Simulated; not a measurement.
Consider the ligand exchange at the Si–C bond: `CC(C)([SiH3])S` + `[OH][Sc]([F])[Cl]` → `[F][Sc]([Cl])[O][SiH3]` + `CC(C)S`.

Isolated molecules relaxed with PBE0-D4/def2-TZVP; ΔE leaves out vibrations. CBS: MP2 limit from def2 TZ/QZ plus the TZ coupled-cluster correction, frozen cores. Functionals use def2-TZVPP. For Sc outer-core shells are correlated without core-valence functions, which leaves a few kJ/mol of doubt a bond. Scalar relativity is left out up to krypton. Each species was taken in one conformer, which may not be the lowest.

Is it downhill or uphill in electronic energy at CCSD(T)/CBS, and by how much? (An estimate is asked.)

The program gave: Downhill: ΔE = -1.28 eV.

What do these levels give: PBE0-D4, ωB97X-V, B2PLYP, r2SCAN, MP2/def2-TZVPP, HF/CBS(def2)? (Estimate.)

The calculation gave: PBE0-D4 -1.18, ωB97X-V -1.25, B2PLYP -1.36, r2SCAN -1.28, MP2/def2-TZVPP -1.24, HF/CBS(def2) -1.67 eV.

Largest T1 diagnostic among the species: 0.016.

In def2-TZVPP, CCSD(T) changes the Hartree–Fock value by +0.37 eV (the triples alone add +0.06 eV) and MP2 changes it by +0.41 eV. The D4 term adds +0.12 eV with B3LYP and +0.07 eV with PBE0; it sums over pairs of atoms, weighted by their polarisabilities, and B3LYP, whose exchange is more repulsive, gets the larger term.

B3LYP here is the variant with VWN-RPA as its local correlation; programs differ in this.

Wall times of runs on species here (5 to 15 atoms): PBE0-D4/def2-TZVPP single point (4 runs), 1.8 to 5.5 s each on 2 to 4 threads, plus one NVIDIA H100 GPU for one of the runs; PBE0-D4/def2-TZVP vibrational analysis (3 runs), 45 to 93 s each on 2 to 4 threads, plus one NVIDIA H100 GPU for one of the runs. The processor was AMD EPYC 7R13 (where recorded). Some hosts and some GPUs were shared with other jobs. The program was a development build.
